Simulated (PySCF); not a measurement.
# Assigning NMR signals

Geometry (Å), atoms numbered from 1 in this order:
```xyz
17

N     2.7530   -0.1228    0.4553
C     1.8364    0.9048   -0.0118
C     0.3891    0.4788   -0.1032
C    -0.1127   -0.1145   -1.2676
C    -1.4260   -0.5766   -1.3286
C    -2.2629   -0.4505   -0.2203
C    -1.7786    0.1421    0.9453
C    -0.4643    0.6020    0.9995
H     2.6937   -0.9356   -0.1566
H     2.4547   -0.4539    1.3719
H     2.1792    1.2499   -1.0011
H     1.9196    1.7738    0.6614
H     0.5371   -0.2096   -2.1432
H    -1.8010   -1.0326   -2.2483
H    -3.2940   -0.8087   -0.2671
H    -2.4308    0.2519    1.8153
H    -0.0918    1.0730    1.9146
```

PySCF calculation with PBE0-D3(BJ)/def2-SVP geometry, shieldings: GIAO PBE0/pcSseg-1 and B3LYP/pcJ-1 coupling constants (spin–dipole term only in couplings to heteroatoms); no solvent model, a single conformation, equivalent nuclei averaged, non-relativistic.

Chemical shifts δ = σref − σ; ¹³C (σ = 184.41 ppm) and ¹H (σ = 31.27 ppm) vs TMS, all at this level.

Task: Assign these signals to the numbered atoms. ¹³C{¹H} NMR (computed): δ 152.5 (C), 134.8 (CH), 133.1 (CH), 132.3 (CH), 52.3 (CH2).

Result: 
152.5 → C3, substituted aromatic carbon
134.8 → C5/C7, aromatic CH: the aromatic region
133.1 → C4/C8, aromatic CH
132.3 → C6, aromatic CH
52.3 → C2, sp3 CH2 bonded to N, on an aromatic ring: pulled downfield by the heteroatom

C5/C7 and C4/C8; C4/C8 and C6 lie closer than the usual error of such a calculation, so a measured spectrum could show them in the other order.

Task: Assign these signals to the numbered atoms. ¹H NMR (400 MHz, computed): δ 7.47 (m, 2H), 7.36 (m, 1H), 7.29 (m, 2H), 3.56 (s, 2H), 0.33 (br s, 2H).

Result: 
7.47 → H14/H16, hydrogen on an aromatic CH: it sits in the deshielding region of the aromatic ring current
7.36 → H15, hydrogen on an aromatic CH
7.29 → H13/H17, hydrogen on an aromatic CH
3.56 → H11/H12, hydrogen on an sp3 CH2 bonded to N, on an aromatic ring: its carbon carries N, which withdraws density
0.33 → H9/H10, hydrogen on an amine nitrogen: labile proton, position sensitive to the medium

H14/H16 and H15; H15 and H13/H17 lie closer than the usual error of such a calculation, so a measured spectrum could show them in the other order.

Exchangeable OH/NH protons stand at their gas-phase positions; hydrogen bonding in a real sample shifts them, mostly to higher δ. Multiplet labels drop couplings under 1 Hz and merge nearly equal ones. Couplings among chemically equivalent protons are left out too, so labels in AA′BB′ or AA′XX′ sets are apparent multiplicities. Unscaled 3J(H,H) at this level run about 10 % above measured values. Shifts are as computed. Against solution values, carbons near 30 ppm lie about +2 ppm off and those near 130 ppm about +5 ppm. Of 1211 compounds with measured shifts, 218 miss one by over three times the rms of a fit or turn the order of signals round; such compounds aren't used in these exercises. Couplings to exchangeable protons are dropped.

Wall-clock times with 17 atoms in the input: PBE0/pcSseg-1 NMR shielding, 18 s; B3LYP/pcJ-1 indirect spin-spin coupling, 62 s. They ran on one thread (processor not recorded). This isn't a like-for-like benchmark.
